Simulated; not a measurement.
No+, configuration [Rn] 5f14 7s1. All-electron calculation, scalar-relativistic Kohn-Sham, LDA (Slater exchange, Perdew-Wang correlation), spin-polarised, spherical densities, point nucleus; open shells are filled with parallel spins first (spin-orbit coupling, left out, can overturn this in heavy ions). Program: a radial shooting solver on a logarithmic mesh with Libxc functionals.

Normalised radial functions P(r) = r R(r), r in bohr:

r,6p up,7s up
0.002062,0.0100,0.0421
0.0024,0.0127,0.0442
0.002816,0.0161,0.0461
0.003305,0.0205,0.0474
0.003879,0.0259,0.0479
0.004552,0.0327,0.0473
0.005341,0.0410,0.0454
0.006218,0.0506,0.0419
0.007297,0.0626,0.0364
0.008563,0.0767,0.0285
0.01005,0.0928,0.0182
0.01179,0.1106,0.0054
0.01384,0.1294,-0.0094
0.01624,0.1479,-0.0257
0.01891,0.1632,-0.0412
0.02219,0.1743,-0.0558
0.02604,0.1766,-0.0663
0.03055,0.1658,-0.0697
0.03585,0.1379,-0.0634
0.04208,0.0902,-0.0456
0.04898,0.0266,-0.0180
0.05748,-0.0546,0.0190
0.06746,-0.1391,0.0576
0.07916,-0.2085,0.0874
0.0929,-0.2406,0.0971
0.109,-0.2150,0.0778
0.1269,-0.1287,0.0316
0.1489,0.0160,-0.0360
0.1748,0.1792,-0.1003
0.2051,0.3031,-0.1329
0.2407,0.3285,-0.1114
0.2824,0.2228,-0.0344
0.3288,0.0168,0.0669
0.3859,-0.2416,0.1583
0.4528,-0.4383,0.1867
0.5314,-0.4778,0.1272
0.6236,-0.3216,-0.0049
0.7318,-0.0086,-0.1582
0.8588,0.3642,-0.2695
0.9997,0.6750,-0.2932
1.173,0.8817,-0.2178
1.377,0.9381,-0.0573
1.616,0.8635,0.1488
1.896,0.7046,0.3543
2.225,0.5141,0.5184
2.59,0.3436,0.6108
3.04,0.2003,0.6301
3.567,0.1024,0.5748
4.186,0.0450,0.4653
4.912,0.0166,0.3318
5.765,0.0050,0.2060
6.711,0.0013,0.1136
7.875,0.0002,0.0513
9.242,0.0000,0.0191
10.85,0.0000,0.0057

6p up: eigenvalue -33.023 eV, 4 radial nodes at r = 0.0517, 0.147, 0.332, 0.735 bohr, <r> = 1.56 bohr, 90 % of the charge inside 2.29 bohr. 7s up: eigenvalue -10.418 eV, 6 radial nodes at r = 0.0125, 0.0531, 0.137, 0.298, 0.620, 1.44 bohr, <r> = 3.35 bohr, 90 % of the charge inside 4.86 bohr.

Timing: the calculation behind this took 0.45 s of wall time on one thread (processor not recorded).
